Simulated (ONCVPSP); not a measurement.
# Building the ONCV potential for Si (Z = 14) (LDA (Perdew-Wang 92), scalar-relativistic).

The input file (ONCVPSP 4.0.1):

```
# ATOM AND REFERENCE CONFIGURATION
# atsym  z   nc   nv     iexc    psfile
  Si 14.00    3    2  -001012      upf
#
#   n    l    f
    1    0    2.00
    2    0    2.00
    2    1    6.00
    3    0    2.00
    3    1    2.00
#
# PSEUDOPOTENTIAL AND OPTIMIZATION
# lmax
    2
#
#   l,   rc,      ep,       ncon, nbas, qcut
    0    1.35    0.00    4    7    4.00
    1    1.75    0.00    3    7    4.40
    2    1.60    0.03    3    6    6.00
#
# LOCAL POTENTIAL
# lloc, lpopt,  rc(5),   dvloc0
    4    5    1.35    0.00
#
# VANDERBILT-KLEINMAN-BYLANDER PROJECTORs
# l, nproj, debl
    0    2    1.30
    1    2    2.70
    2    1    3.00
#
# MODEL CORE CHARGE
# icmod, fcfact, rcfact
    3    1.75    1.60
#
# LOG DERIVATIVE ANALYSIS
# epsh1, epsh2, depsh
   -2.00    5.00    0.02
#
# OUTPUT GRID
# rlmax, drl
    6.00    0.01
#
# TEST CONFIGURATIONS
# ncnf
    4
# nvcnf
#   n    l    f
    2
    3    0    2.00
    3    1    1.00
#
    2
    3    0    2.00
    3    1    0.00
#
    2
    3    0    1.00
    3    1    0.00
#
    2
    3    0    2.00
    3    1    1.50
#
```

Command:

```bash
oncvpsp.x < Si.dat > Si.out
```

Resulting log (shortened: citation, most of the input echo, consistency checks and plot data are left out):

```
ONCVPSP  (Optimized Norm-Conservinng Vanderbilt PSeudopotential)
scalar-relativistic version 4.0.1

#   n    l    f        energy (Ha)
    1    0    2.00    -6.5357271E+01
    2    0    2.00    -5.0987344E+00
    2    1    6.00    -3.5135690E+00
    3    0    2.00    -3.9979966E-01
    3    1    2.00    -1.5298098E-01

Reference configufation results
  iterations    24
  all-electron total energy (Ha)   -2.88821565D+02

Begin loop to  construct optimized pseudo wave functions
and semi-local pseudopoentials for all angular momenta

   Wellstate for l =  0  n =  4
     eigenvalue =   0.9002
     asymptotic potential =   1.4002
     half-point radius =  3.3043

Calculating optimized projector #   1

 for l=   0

    Fraction of norm inside rc  0.147505
    Optimizing pswf for qcut=   4.00 a_B^-1,  ecut=   8.00 Ha

optimize: ERROR ps0norm > uunorm, code will stop
```

The run stopped because the continuity conditions at rc already need more norm inside rc than the all-electron wave has, so norm conservation cannot be met.

The run took about 0.25 s on one core of a shared server CPU.
